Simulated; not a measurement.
System: CH2Cl, charge 1, singlet. CH2Cl+ (parent SMILES [CH2]Cl, singlet).
B3LYP-D3(BJ)/def2-TZVP minimum from the program:
```xyz
4

C     -1.0411     0.0044    -0.0059
Cl     0.5527    -0.0023     0.0031
H     -1.5701     0.9565    -0.0356
H     -1.5783    -0.9433     0.0178
```
Charge +1, spin multiplicity 1.

Total energies in aug-cc-pV(T+d)Z, 12 correlated electrons, 6 frozen orbitals. Radicals and triplets start from unrestricted determinants; spin-orbit coupling is neglected. Correlated methods leave the cores frozen. No relativity. The T1 diagnostic of CH2Cl+ (parent SMILES [CH2]Cl, singlet) is 0.024 in this basis. The spin of CH2Cl+ (parent SMILES [CH2]Cl, singlet) was assumed, and the state is the lowest solution found for it.

| method | program | energy (Eh) | minus CCSDT(Q) (mEh) |
|---|---|---|---|
| HF | unnamed code | -498.21014 | 383.38 |
| MP2 | unnamed code | -498.54554 | 47.97 |
| CCSD | unnamed code | -498.57459 | 18.92 |
| CCSD(T) | unnamed code | -498.59167 | 1.84 |
| CCSDT(Q) | unnamed code | -498.59351 | 0.00 |

Rough core times of the program's runs on a shared machine: CCSD(T) under 20 s, CCSDT(Q) 20 min.
